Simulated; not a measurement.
Consider the redistribution: `N=C([SeH])[SiH2]Cl` + `BN(C)[SiH3]` → `BN([SiH3])[SiH2]Cl` + `CC(=N)[SeH]`.

Calculated with an electronic-structure code (gas phase, PBE0-D4/def2-TZVP geometries, no zero-point term in ΔE). CBS: MP2 limit from def2 TZ/QZ plus the TZ coupled-cluster correction, frozen cores. Functionals use def2-TZVPP. For Se outer-core shells are correlated without core-valence functions, which leaves a few kJ/mol of doubt a bond. Scalar relativity is left out up to krypton. One conformer a species, not always the lowest.

```csv
level,ΔE (kJ/mol)
r2SCAN-D4,-111.4
CCSD/def2-TZVPP,-114.5
```

(1) What does CCSD(T)/CBS give? (Best estimate.)

Largest T1 diagnostic among the species: 0.012.

Results:

(1) The calculation gave: -112.6 kJ/mol. The listed levels differ from it by 1.2, -1.9 kJ/mol.

From PBE to PBE0 (25 % exact exchange), in def2-TZVPP and without D4, ΔE moves by −8.6 kJ/mol. In def2-TZVPP, CCSD(T) changes the Hartree–Fock value by +14.5 kJ/mol (the triples alone add +2.5 kJ/mol) and MP2 changes it by +9.1 kJ/mol.

CCSD(T)/CBS has its own doubt, a few kJ/mol and more with outer-core shells, so smaller differences from it don't rank the levels.

Wall-clock times of runs on species here (9 to 12 atoms): PBE0-D4/def2-TZVPP single point (4 runs), 2.2 to 5 s each; CCSD(T)/def2-TZVPP single point (4 runs), 86 s to 11 min each. They ran on 2 to 4 threads of Arm Neoverse V1 or Arm Neoverse V2 (where recorded). Some hosts were shared with other jobs. The program was a development build.
